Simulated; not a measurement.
A structure relaxed at PBE0-D4/def2-TZVP, charge 0, multiplicity 1:

Cartesian coordinates in Å:
```
C -1.216 -1.087 1.231
O -1.168 -0.236 0.108
Si 0.069 0.731 -0.322
C 1.557 -0.167 -0.930
O -0.451 1.718 -1.504
Cl 0.588 1.832 1.353
H -1.009 -0.538 2.154
H -0.497 -1.907 1.139
H -2.219 -1.512 1.290
H 2.350 0.537 -1.188
H 1.941 -0.846 -0.166
H 1.305 -0.749 -1.820
H -1.249 2.225 -1.347
```

(1) Give its formula and SMILES.

(2) Point group (tolerance 0.08 Å, 0.16 Å for H)?

(3) Summarise the bond lengths by kind.

Answers

(1) C2H7ClO2Si, `CO[Si](C)(O)Cl`.

(2) C1.

(3) 1 × C–O 1.409 Å; 6 × C–H 1.091 to 1.095 Å; 2 × O–Si 1.626 to 1.628 Å; 1 × C–Si 1.842 Å; 1 × Cl–Si 2.070 Å; 1 × H–O 0.959 Å.

All numbers were calculated with an electronic-structure code.

Wall-clock time of a run on this molecule (13 atoms): PBE0-D4/def2-TZVP relaxation, 44 s. It ran on one NVIDIA H100 GPU, with 2 threads of AMD EPYC 7R13. The host and GPU were shared, so the time is rough. The program was a development build.
